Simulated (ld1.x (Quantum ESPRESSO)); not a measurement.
## Pseudopotential generation for Al: PAW, PBEsol, scalar-relativistic.

| Item | Value |
| --- | --- |
| Element | Al |
| Generator | ld1.x (Quantum ESPRESSO) 7.5 |
| Type | PAW |
| Functional | PBEsol |
| Relativity | scalar-relativistic |
| Frozen core | [Ne] |
| Valence charge | 3 |
| Reference configuration | 3s1 3p0 (charge +2) |
| Partial waves | 3s (bound): rcut 1.35, rcutus 1.50 bohr; 3s channel at -0.9 Ry: rcut 1.35, rcutus 1.50 bohr; 3p (bound, empty): rcut 1.35, rcutus 1.90 bohr; 3p channel at 2.35 Ry: rcut 1.35, rcutus 1.90 bohr |
| Local potential | all-electron potential smoothed inside 1.85 bohr (lloc = -1) |
| Core correction | a·sin(br)/r model core inside 1.25 bohr |
| Augmentation charge | PSQ, inside the norm-conserving radii |

All-electron outer shells of the reference configuration (PBEsol, scalar-relativistic, ld1.x):

```
shell  level (eV)  outermost node (bohr)  outermost maximum (bohr)
   3s      -23.65                   0.79                      1.91
   3p      -17.14                   0.80                      2.19
```

(1) Does this generation succeed?

Results:

(1) No. ld1.x (Quantum ESPRESSO) 7.5 stopped with "new_paw_hamiltonian: negative rho": the spherical valence density built from the smooth waves and the augmentation charge turned negative at some radius.

Cost: a run of the calculation behind this lasted 0.57 s of wall time on one thread (processor not recorded).
